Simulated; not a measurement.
Program: an electronic-structure code.

Input:

```yaml
crystal:
  periodic: [false, false, false]
  atoms:
    - { symbol: C, position_ang: [0.119821, -1.957648, -0.605493] }
    - { symbol: C, position_ang: [-0.20722, -0.517338, -0.090808] }
    - { symbol: C, position_ang: [1.15649, 0.287826, -0.155701] }
    - { symbol: O, position_ang: [2.330645, -0.538294, 0.290962] }
    - { symbol: B, position_ang: [-1.171799, 0.487586, -0.980869] }
    - { symbol: F, position_ang: [-1.413977, 0.344604, -2.249073] }
    - { symbol: P, position_ang: [-1.647137, 2.124864, -0.289449] }
    - { symbol: H, position_ang: [-0.298578, -2.643837, 0.149625] }
    - { symbol: H, position_ang: [-0.356334, -2.176548, -1.598182] }
    - { symbol: H, position_ang: [1.264131, -2.179148, -0.692646] }
    - { symbol: H, position_ang: [-0.462211, -0.496413, 0.964231] }
    - { symbol: H, position_ang: [1.473411, 0.596467, -1.176774] }
    - { symbol: H, position_ang: [1.034342, 1.20921, 0.413878] }
    - { symbol: H, position_ang: [2.019356, -0.842157, 1.278363] }
    - { symbol: H, position_ang: [-2.163983, 1.594684, 0.924761] }
    - { symbol: H, position_ang: [-2.954276, 2.157864, -0.808013] }
basis:
  gaussian: { orbitals: STO-3G }
hamiltonian:
  xc: pbe
  dispersion: d4
md:
  timestep: 0.5
  n_steps: 25
  ensemble: npt_langevin
  temperature: 300.0
  initial_velocities: maxwell_boltzmann
  seed: 336966
  friction: 0.02
  pressure: 1.0
scf:
  lower_state_search: "off"
```

Command:

```bash
$ dft run input.yaml --threads 1 --pin off --max-ram 2048MiB --backend cpu --events-out ev --progress --plain --runs-dir out
```

Task: Does this input run?

Result: The program refused the input.

```
Error: invalid value for `basis.gaussian`: such a run doesn't read md.pressure; remove what it names
```

The PBE-D4/STO-3G dynamics run behind this (16 atoms in its input) lasted 0.02 s of wall time on one thread of Intel Xeon 6975P-C (Granite Rapids). The host was shared, and the program was a development build.
